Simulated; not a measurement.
Abstraction of H: GeH(SH)3 + C4H7 → Ge(SH)3 + C4H8

Species: GeH(SH)3, singlet; C4H7 (cyclobutyl radical) `[CH]1CCC1`, doublet; Ge(SH)3, doublet; C4H8 `C1CCC1`, singlet. A radical takes H: the energy is the difference in strength between the Ge–H bond broken and the C–H bond made.

Shapes, held fixed at every level: PBE0-D4/def2-TZVP. Flexible molecules stand in one conformer, not always the lowest. Programs: an electronic-structure code. Electronic energies: no zero-point or thermal term.

(1) Estimate ΔE of this reaction.

Results:

(1) The highest level, CCSD(T)/def2-TZVPP, gives ΔE = -101.3 kJ/mol; the levels span -109.0 to -95.9. The column of differences is taken from that level and isn't an error. No measured value is set beside it here. Open shells run unrestricted unless RO is named. Relativity is left out for Ge unless named. Correlated rows may include outer-core shells of Ge, which these sets cover unevenly. Core time is wall time times threads, on shared x86 and Arm servers, and rough.

```json
{"level": "r2SCAN-D4/def2-TZVPP", "kind": "meta-GGA", "ΔE (kJ/mol)": "-100.0", "less CCSD(T)/def2-TZVPP": "+1.3", "core time (sum over the molecules)": "62 s"}
{"level": "PBE0-D4/def2-TZVPP", "kind": "global hybrid", "ΔE (kJ/mol)": "-105.1", "less CCSD(T)/def2-TZVPP": "-3.8", "core time (sum over the molecules)": "48 s"}
{"level": "wB97M-V/def2-TZVPP", "kind": "range-separated hybrid", "ΔE (kJ/mol)": "-107.3", "less CCSD(T)/def2-TZVPP": "-6.0", "core time (sum over the molecules)": "2.3 min"}
{"level": "wB97X-V/def2-TZVPP", "kind": "range-separated hybrid", "ΔE (kJ/mol)": "-97.0", "less CCSD(T)/def2-TZVPP": "+4.3", "core time (sum over the molecules)": "1.8 min"}
{"level": "B2PLYP/def2-TZVPP", "kind": "double hybrid", "ΔE (kJ/mol)": "-108.3", "less CCSD(T)/def2-TZVPP": "-7.0", "core time (sum over the molecules)": "67 s"}
{"level": "MP2/def2-TZVPP", "kind": "perturbation theory", "ΔE (kJ/mol)": "-109.0", "less CCSD(T)/def2-TZVPP": "-7.7", "core time (sum over the molecules)": "–"}
{"level": "CCSD/def2-TZVPP", "kind": "coupled cluster or CI", "ΔE (kJ/mol)": "-95.9", "less CCSD(T)/def2-TZVPP": "+5.4", "core time (sum over the molecules)": "–"}
{"level": "CCSD(T)/def2-TZVPP", "kind": "coupled cluster or CI", "ΔE (kJ/mol)": "-101.3", "less CCSD(T)/def2-TZVPP": "0.0", "core time (sum over the molecules)": "39 min"}
```

Timing: 26 of the runs behind this (inputs of 7 to 12 atoms) took 2.5 s to 2.1 min of wall time each (median 7.8 s), on 2 to 4 threads of various AMD EPYC and Arm Neoverse processors (where recorded), plus one NVIDIA H100 GPU for one of the runs. Among them: PBE0-D4/def2-TZVPP single point (4 runs, 7 to 12 atoms), 2.5 to 10 s each on 2 to 4 threads; PBE0-D4/def2-TZVP vibrational analysis (3 runs, 8 to 12 atoms), 40 s to 2.1 min each on 2 to 4 threads. Launch command of the longest: `dft run in.yaml --threads 4 --pin off --events-out ev --progress --plain --max-ram 10444MiB`. The times give a sense of scale, and aren't a controlled comparison. Some hosts and some GPUs were shared with other jobs. The program was a development build.
